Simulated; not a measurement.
Input file for B(H)3(HNMe2) cation (C2H10BN), SMILES B.CNC (of its parts, which are bonded in the computed structure), charge +1, multiplicity 2, B3LYP-D3(BJ)/def2-SVP.

Input:
```yaml
crystal:
  periodic: [false, false, false]
  atoms:
    - {symbol: B, position_ang: [1.23023968, 0.30903487, 0.85227590]}
    - {symbol: H, position_ang: [2.04393816, -0.58197743, 0.80469608]}
    - {symbol: H, position_ang: [1.93894989, 0.87657321, 0.05379976]}
    - {symbol: H, position_ang: [1.09203729, 0.94589392, 1.82871565]}
    - {symbol: C, position_ang: [-0.04212945, -1.12546374, -0.84395244]}
    - {symbol: N, position_ang: [-0.13891987, -0.16492103, 0.27150931]}
    - {symbol: C, position_ang: [-0.96454840, 0.99741471, -0.12298378]}
    - {symbol: H, position_ang: [-1.03377383, -1.42562199, -1.18153969]}
    - {symbol: H, position_ang: [0.48175726, -0.66883994, -1.68163817]}
    - {symbol: H, position_ang: [0.49947071, -2.01688160, -0.53517174]}
    - {symbol: H, position_ang: [-0.64157356, -0.63366996, 1.03084927]}
    - {symbol: H, position_ang: [-1.94870500, 0.67098076, -0.45887051]}
    - {symbol: H, position_ang: [-0.48119110, 1.53339241, -0.93764719]}
    - {symbol: H, position_ang: [-1.08960194, 1.67771777, 0.71647914]}
basis:
  gaussian:
    orbitals: def2-SVP
hamiltonian:
  xc: b3lyp
  dispersion: d3bj
total_charge: 1
magnetization: {spin_polarized: true, initial_magnetization: 1}
relax: {f_tol: 0.002, max_steps: 200}
```

Output:

```
WARN dft: RAYON_NUM_THREADS=1 ignored (pool sized by the plan → 1); use --threads N
Functional definition: B3LYP
integrals: 0.07 GiB planned
1208 factors; integrals over basis functions are off by at most 3.1e-4 eV
mean field: 0.59 GiB planned
mean field evaluation 1: about -4379.4504 eV, gradient 4.9e1 eV
mean field evaluation 2: about -4367.1498 eV, gradient 6.9e1 eV
mean field evaluation 4: about -4391.0565 eV, gradient 3.4e0 eV
mean field evaluation 8: about -4391.1460 eV, gradient 7.7e-2 eV
mean field evaluation 16: about -4391.1462 eV, gradient 3.6e-4 eV
mean field -4391.14615877 eV, -161.3716449089 hartree, gradient 8.7e-5 eV, S^2 0.753700; 0 other end points of the search recorded, 0 dependent functions left out
the calculation of the forces begins
reference -4391.14641214 eV, -161.3716542201 hartree; 17, 16 occupied and 89, 90 virtual orbitals, 1208 factors
relax step   1: F+E_penalty+E_count = -4391.58366478 eV  Δ(F+E_penalty+E_count) = +0.000e0 eV  max|allowed force component| = 3.170e0 eV/Å  Δτ_max = 0.0000 Å  (31 SCF iters, accepted)
these checks for a lower state are left out or cut short: starts, cluster_reference, orbital_swaps, neighbouring_geometries, increment
integrals: 0.07 GiB planned
1209 factors; integrals over basis functions are off by at most 1.0e-3 eV
mean field: 0.59 GiB planned
mean field -4391.59208410 eV, -161.3880323626 hartree, gradient 1.1e-5 eV, S^2 0.752658; 0 other end points of the search recorded, 0 dependent functions left out
the calculation of the forces begins
reference -4391.59233764 eV, -161.3880416801 hartree; 17, 16 occupied and 89, 90 virtual orbitals, 1209 factors
relax step   2: F+E_penalty+E_count = -4392.02623523 eV  Δ(F+E_penalty+E_count) = -4.426e-1 eV  max|allowed force component| = 7.206e-1 eV/Å  Δτ_max = 0.1816 Å  (31 SCF iters, accepted)
these checks for a lower state are left out or cut short: starts, cluster_reference, orbital_swaps, neighbouring_geometries, increment
integrals: 0.07 GiB planned
1209 factors; integrals over basis functions are off by at most 1.1e-3 eV
mean field: 0.59 GiB planned
mean field evaluation 32: about -4391.6436 eV, gradient 1.3e-3 eV
mean field -4391.64361418 eV, -161.3899260583 hartree, gradient 9.8e-6 eV, S^2 0.752089; 0 other end points of the search recorded, 0 dependent functions left out
the calculation of the forces begins
reference -4391.64386954 eV, -161.3899354425 hartree; 17, 16 occupied and 89, 90 virtual orbitals, 1209 factors
relax step   3: F+E_penalty+E_count = -4392.07716557 eV  Δ(F+E_penalty+E_count) = -5.093e-2 eV  max|allowed force component| = 3.029e-1 eV/Å  Δτ_max = 0.1568 Å  (31 SCF iters, accepted)
these checks for a lower state are left out or cut short: starts, cluster_reference, orbital_swaps, neighbouring_geometries, increment
integrals: 0.07 GiB planned
1209 factors; integrals over basis functions are off by at most 1.0e-3 eV
mean field: 0.59 GiB planned
mean field -4391.59178530 eV, -161.3880213818 hartree, gradient 1.9e-5 eV, S^2 0.752167; 0 other end points of the search recorded, 0 dependent functions left out
the calculation of the forces begins
reference -4391.59203877 eV, -161.3880306969 hartree; 17, 16 occupied and 89, 90 virtual orbitals, 1209 factors
relax step   4: F+E_penalty+E_count = -4392.02802943 eV  Δ(F+E_penalty+E_count) = +4.914e-2 eV  max|allowed force component| = 1.053e0 eV/Å  Δτ_max = 0.2000 Å  (30 SCF iters, rejected (line search))
these checks for a lower state are left out or cut short: starts, cluster_reference, orbital_swaps, neighbouring_geometries, increment
integrals: 0.07 GiB planned
1209 factors; integrals over basis functions are off by at most 9.6e-4 eV
mean field: 0.59 GiB planned
mean field -4391.66397422 eV, -161.3906742757 hartree, gradient 2.6e-5 eV, S^2 0.752135; 0 other end points of the search recorded, 0 dependent functions left out
the calculation of the forces begins
reference -4391.66422880 eV, -161.3906836314 hartree; 17, 16 occupied and 89, 90 virtual orbitals, 1209 factors
relax step   5: F+E_penalty+E_count = -4392.09757421 eV  Δ(F+E_penalty+E_count) = -2.041e-2 eV  max|allowed force component| = 9.159e-2 eV/Å  Δτ_max = 0.0567 Å  (30 SCF iters, accepted)
these checks for a lower state are left out or cut short: starts, cluster_reference, orbital_swaps, neighbouring_geometries, increment
integrals: 0.07 GiB planned
1209 factors; integrals over basis functions are off by at most 9.4e-4 eV
mean field: 0.59 GiB planned
mean field -4391.66452819 eV, -161.3906946340 hartree, gradient 2.7e-5 eV, S^2 0.752145; 0 other end points of the search recorded, 0 dependent functions left out
the calculation of the forces begins
reference -4391.66478272 eV, -161.3907039875 hartree; 17, 16 occupied and 89, 90 virtual orbitals, 1209 factors
relax step   6: F+E_penalty+E_count = -4392.09807810 eV  Δ(F+E_penalty+E_count) = -5.039e-4 eV  max|allowed force component| = 2.330e-2 eV/Å  Δτ_max = 0.0090 Å  (25 SCF iters, accepted)
these checks for a lower state are left out or cut short: starts, cluster_reference, orbital_swaps, neighbouring_geometries, increment
integrals: 0.07 GiB planned
1209 factors; integrals over basis functions are off by at most 9.4e-4 eV
mean field: 0.59 GiB planned
mean field -4391.66462379 eV, -161.3906981470 hartree, gradient 8.6e-5 eV, S^2 0.752144; 0 other end points of the search recorded, 0 dependent functions left out
the calculation of the forces begins
reference -4391.66487830 eV, -161.3907075000 hartree; 17, 16 occupied and 89, 90 virtual orbitals, 1209 factors
relax step   7: F+E_penalty+E_count = -4392.09813473 eV  Δ(F+E_penalty+E_count) = -5.663e-5 eV  max|allowed force component| = 5.938e-3 eV/Å  Δτ_max = 0.0024 Å  (22 SCF iters, accepted)
these checks for a lower state are left out or cut short: starts, cluster_reference, orbital_swaps, neighbouring_geometries, increment
integrals: 0.07 GiB planned
1209 factors; integrals over basis functions are off by at most 9.4e-4 eV
mean field: 0.59 GiB planned
mean field -4391.66465060 eV, -161.3906991324 hartree, gradient 3.6e-5 eV, S^2 0.752143; 0 other end points of the search recorded, 0 dependent functions left out
the calculation of the forces begins
reference -4391.66490511 eV, -161.3907084854 hartree; 17, 16 occupied and 89, 90 virtual orbitals, 1209 factors
relax step   8: F+E_penalty+E_count = -4392.09814403 eV  Δ(F+E_penalty+E_count) = -9.298e-6 eV  max|allowed force component| = 1.203e-3 eV/Å  Δτ_max = 0.0023 Å  (22 SCF iters, accepted)
these checks for a lower state are left out or cut short: starts, cluster_reference, orbital_swaps, neighbouring_geometries, increment
integrals: 0.07 GiB planned
1209 factors; integrals over basis functions are off by at most 9.4e-4 eV
mean field: 0.59 GiB planned
mean field evaluation 64: about -4391.6646 eV, gradient 7.0e-2 eV
mean field -4391.66467052 eV, -161.3906998644 hartree, gradient 7.5e-5 eV, S^2 0.752143; 0 other end points of the search recorded, 0 dependent functions left out
the calculation of the forces begins
reference -4391.66492503 eV, -161.3907092173 hartree; 17, 16 occupied and 89, 90 virtual orbitals, 1209 factors
relax step   9: F+E_penalty+E_count = -4392.09815257 eV  Δ(F+E_penalty+E_count) = -8.546e-6 eV  max|allowed force component| = 4.338e-3 eV/Å  Δτ_max = 0.0036 Å  (22 SCF iters, accepted)
these checks for a lower state are left out or cut short: starts, cluster_reference, orbital_swaps, neighbouring_geometries, increment
integrals: 0.07 GiB planned
1209 factors; integrals over basis functions are off by at most 9.4e-4 eV
mean field: 0.59 GiB planned
mean field -4391.66469071 eV, -161.3907006064 hartree, gradient 2.1e-5 eV, S^2 0.752143; 0 other end points of the search recorded, 0 dependent functions left out
the calculation of the forces begins
reference -4391.66494521 eV, -161.3907099590 hartree; 17, 16 occupied and 89, 90 virtual orbitals, 1209 factors
relax step  10: F+E_penalty+E_count = -4392.09816344 eV  Δ(F+E_penalty+E_count) = -1.087e-5 eV  max|allowed force component| = 5.859e-3 eV/Å  Δτ_max = 0.0075 Å  (25 SCF iters, accepted)
these checks for a lower state are left out or cut short: starts, cluster_reference, orbital_swaps, neighbouring_geometries, increment
integrals: 0.07 GiB planned
1209 factors; integrals over basis functions are off by at most 9.4e-4 eV
mean field: 0.59 GiB planned
mean field -4391.66469601 eV, -161.3907008011 hartree, gradient 8.2e-5 eV, S^2 0.752143; 0 other end points of the search recorded, 0 dependent functions left out
the calculation of the forces begins
reference -4391.66495050 eV, -161.3907101534 hartree; 17, 16 occupied and 89, 90 virtual orbitals, 1209 factors
relax step  11: F+E_penalty+E_count = -4392.09816662 eV  Δ(F+E_penalty+E_count) = -3.178e-6 eV  max|allowed force component| = 2.211e-3 eV/Å  Δτ_max = 0.0039 Å  (22 SCF iters, accepted)
these checks for a lower state are left out or cut short: starts, cluster_reference, orbital_swaps, neighbouring_geometries, increment
integrals: 0.07 GiB planned
1209 factors; integrals over basis functions are off by at most 9.4e-4 eV
mean field: 0.59 GiB planned
mean field -4391.66469074 eV, -161.3907006073 hartree, gradient 1.1e-5 eV, S^2 0.752143; 0 other end points of the search recorded, 0 dependent functions left out
the calculation of the forces begins
reference -4391.66494523 eV, -161.3907099597 hartree; 17, 16 occupied and 89, 90 virtual orbitals, 1209 factors
relax step  12: F+E_penalty+E_count = -4392.09816688 eV  Δ(F+E_penalty+E_count) = -2.564e-7 eV  max|allowed force component| = 8.784e-4 eV/Å  Δτ_max = 0.0004 Å  (21 SCF iters, accepted)
integrals: 0.07 GiB planned
1209 factors; integrals over basis functions are off by at most 9.4e-4 eV
mean field: 0.59 GiB planned
mean field evaluation 96: about -4391.6647 eV, gradient 2.9e-4 eV
mean field -4391.66469074 eV, -161.3907006073 hartree, gradient 1.1e-5 eV, S^2 0.752143; 1 other end points of the search recorded, 0 dependent functions left out
the calculation of the forces begins
reference -4391.66494523 eV, -161.3907099597 hartree; 17, 16 occupied and 89, 90 virtual orbitals, 1209 factors
Total energy: -4392.09842137 eV, -161.4066399141 hartree
Atom 0 at     1.145237     0.332160     0.903276 Å, force     0.000169     0.000472     0.000688 eV/Å
Atom 1 at     2.160030    -0.424258     0.668267 Å, force    -0.000226     0.000056     0.000105 eV/Å
Atom 2 at     2.062036     0.601273     0.041454 Å, force    -0.000079     0.000079     0.000100 eV/Å
Atom 3 at     1.119701     0.939365     1.926402 Å, force     0.000148    -0.000543    -0.000878 eV/Å
Atom 4 at    -0.027053    -1.138449    -0.849682 Å, force     0.000203    -0.000184     0.000090 eV/Å
Atom 5 at    -0.175664    -0.150852     0.269674 Å, force    -0.000003    -0.000012    -0.000329 eV/Å
Atom 6 at    -1.020728     1.034468    -0.133297 Å, force    -0.000162     0.000038     0.000294 eV/Å
Atom 7 at    -1.020697    -1.449354    -1.196773 Å, force    -0.000020     0.000063     0.000072 eV/Å
Atom 8 at     0.514722    -0.658166    -1.675162 Å, force    -0.000007    -0.000002    -0.000007 eV/Å
Atom 9 at     0.531456    -2.012998    -0.492210 Å, force     0.000005    -0.000067    -0.000080 eV/Å
Atom 10 at    -0.688813    -0.621264     1.028326 Å, force    -0.000035     0.000054     0.000001 eV/Å
Atom 11 at    -1.999349     0.674436    -0.477213 Å, force    -0.000011     0.000056    -0.000037 eV/Å
Atom 12 at    -0.512212     1.567395    -0.946813 Å, force     0.000091    -0.000071     0.000045 eV/Å
Atom 13 at    -1.142717     1.699876     0.730272 Å, force    -0.000074     0.000061    -0.000063 eV/Å
Dipole moment:     0.109013    -0.148545     0.018150 e Å
```

The run converged.
